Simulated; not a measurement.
`CB(Cl)Cl` + `N=C=O` → `CB(Cl)N=C=O` + HCl at 500 K and 1 bar (ligand exchange at a B–Cl bond).

Gas-phase electronic energies from the program, PBE0-D4/def2-TZVP geometries. CCSD(T)/CBS adds triple-zeta CCSD(T) − MP2 to the extrapolated MP2 energy (def2 sets, frozen cores). This one scheme is used for every species. One conformer a species, not always the lowest.

```csv
species,CCSD(T)/CBS energy (Eh),H − E (kJ/mol),S (J/(mol·K))
`CB(Cl)Cl`,-984.30310,146.9,364.5
`N=C=O`,-168.51995,77.7,264.2
`CB(Cl)N=C=O`,-692.44878,190.7,421.5
HCl,-460.38127,32.5,201.9
```

H − E and S are ideal-gas, rigid-rotor, harmonic terms from PBE0-D4/def2-TZVP, for one conformer and one mirror image of each species. 1 Eh = 2625.50 kJ/mol, R = 8.31446 J/(mol·K).

Q: By hand: ΔE, ΔH, ΔS and ΔG.

A: ΔE = (-692.44878) + (-460.38127) − (-984.30310) − (-168.51995) = -0.00700 Eh = -18.4 kJ/mol. Δ(H − E) = 190.7 + 32.5 − 146.9 − 77.7 = -1.4, so ΔH = -19.8 kJ/mol. ΔS = 421.5 + 201.9 − 364.5 − 264.2 = -5.3 J/(mol·K). ΔG = -19.8 − 500 × (-5.3)/1000 = -17.2 kJ/mol.

Q: By hand: the equilibrium constant, and the temperature at which ΔG would vanish if ΔH and ΔS stayed fixed.

A: log₁₀ K = −ΔG/(RT ln 10) = 1.8. ΔG = 0 at ΔH/ΔS = 3736 K, far beyond where these terms or the molecules hold.

The number of gas molecules stays the same, so ΔS is small and ΔH decides. A doubt of 5 kJ/mol in ΔE shifts log₁₀ K by 0.5 here. Other conformers and mirror images would add mixing entropy, several J/(mol·K) or more a flexible species. Modes under 60 cm⁻¹, often nearly free rotors, make the harmonic entropy too high. These are equilibria of isolated gas molecules and say nothing of rates. Largest T1 diagnostic: 0.018 (customary marks: 0.02 for closed shells, 0.045 for open ones).

Wall times of runs on species here (2 to 9 atoms): PBE0-D4/def2-TZVP relaxation (4 runs), 0.65 s to 2.7 min each; PBE0-D4/def2-TZVP vibrational analysis (4 runs), 1.5 s to 2.2 min each. They ran on 2 to 4 threads of Arm Neoverse V1 (where recorded). Some hosts were shared with other jobs. The program was a development build.
